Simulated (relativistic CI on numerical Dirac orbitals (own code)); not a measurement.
## Slater and spin-orbit integrals, Rf26+

Method of calculation: Dirac-Coulomb-Breit CI, orbitals from a KLI potential per configuration, QED by a radiative potential, unscaled Slater integrals (own radial code, finite nucleus).

Slater integrals F^k, G^k are unscaled and averaged over j, outside the closed core [Kr] 4d10 4f14; ζ comes from projecting the Hamiltonian with its Breit term on Σ l·s of the shell.

- 5s²5p⁶5d⁹5f: ζ(5d) = 71594, F^2(5d,5f) = 155270, F^4(5d,5f) = 105960, G^1(5d,5f) = 192380, G^3(5d,5f) = 123420, G^5(5d,5f) = 90138, ζ(5f) = 11526 cm⁻¹; <r>(5d) = 0.6276, <r^2>(5d) = 0.443, <r>(5f) = 0.6881, <r^2>(5f) = 0.5369 (bohr units).
- 5s²5p⁶5d⁹6s: ζ(5d) = 72031, G^2(5d,6s) = 42834 cm⁻¹; <r>(5d) = 0.6263, <r^2>(5d) = 0.4413, <r>(6s) = 0.9061, <r^2>(6s) = 0.9108 (bohr units).
- 5s²5p⁶5d⁹5g: ζ(5d) = 71767, F^2(5d,5g) = 145660, F^4(5d,5g) = 96605, G^2(5d,5g) = 126850, G^4(5d,5g) = 90242, G^6(5d,5g) = 68611, ζ(5g) = 528.98 cm⁻¹; <r>(5d) = 0.6272, <r^2>(5d) = 0.4424, <r>(5g) = 0.7744, <r^2>(5g) = 0.6766 (bohr units).

Averages of the first 10 configurations, taken without configuration mixing, which lowers the lowest level and can move excited configurations by several eV; other configurations of the list can lie among them:

```csv
Configuration,Parity,States,Average energy above the lowest level (eV)
5s²5p⁶5d¹⁰,even,1,0.0
5s²5p⁶5d⁹5f,odd,140,178.8
5s²5p⁶5d⁹6s,even,20,179.6
5s²5p⁶5d⁹5g,even,180,348.5
5s²5p⁵5d¹⁰5f,even,84,386.5
5s²5p⁶5d⁹6p,odd,60,254.6
5s²5p⁵5d¹⁰5g,odd,108,556.7
5s5p⁶5d¹⁰5f,odd,28,574.3
5s²5p⁶5d⁹6d,even,100,338.4
5s²5p⁵5d¹⁰6s,odd,12,388.5
```

Timing: the calculation behind this needed 1.6 s of wall time on one thread of Arm Neoverse N1. The host was shared with other jobs.
